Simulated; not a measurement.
All-electron atom: neutral livermorium in [Rn] 5f14 6d10 7s2 7p4 (a chosen configuration; the ground configuration is not known). All-electron calculation, non-relativistic Kohn-Sham, exchange-only B88, spin-unpolarised, spherical densities, point nucleus; relativity is left out, which matters for an element this heavy. Program: a radial shooting solver on a logarithmic mesh with Libxc functionals. Some entries of the table are withheld. Estimate them.

| orbital | occ. | eigenvalue (Ry) | r(max) (bohr) | <r^2> (bohr^2) |
|---|---|---|---|---|
| 1s | 2 | -11948.98 | 0.008649 | 0.0002262 |
| 2s | 2 | -2173.692 | 0.04651 | 0.003416 |
| 2p | 6 | -2118.834 | 0.03590 | 0.002493 |
| 3s | 2 | -593.7343 | 0.1240 | 0.01989 |
| 3p | 6 | -565.4944 | (1) | 0.01794 |
| 3d | 10 | -512.6508 | 0.08927 | 0.01330 |
| 4s | 2 | -171.8481 | 0.2626 | 0.08268 |
| 4p | 6 | -157.7746 | 0.2579 | 0.08118 |
| 4d | 10 | -131.2700 | 0.2437 | 0.07649 |
| 4f | 14 | -93.84161 | 0.1986 | 0.06419 |
| 5s | 2 | -44.35294 | 0.5093 | 0.3067 |
| 5p | 6 | -38.05629 | 0.5156 | 0.3202 |
| 5d | 10 | -26.53442 | (2) | 0.3525 |
| 5f | 14 | -11.53169 | 0.5509 | 0.4368 |
| 6s | 2 | (3) | 1.002 | 1.254 |
| 6p | 6 | -6.05842 | 1.054 | 1.437 |
| 6d | 10 | (4) | (5) | 2.107 |
| 7s | 2 | -0.79983 | 2.272 | 7.569 |
| 7p | 4 | -0.34159 | 2.656 | 11.71 |

Answer. 
(1) 3p r(max) (bohr): 0.1156
(2) 5d r(max) (bohr): 0.5282
(3) 6s eigenvalue (Ry): -8.29415
(4) 6d eigenvalue (Ry): -2.40011
(5) 6d r(max) (bohr): 1.201

Run time: the run behind this needed 0.14 s of wall time on one thread (processor not recorded).
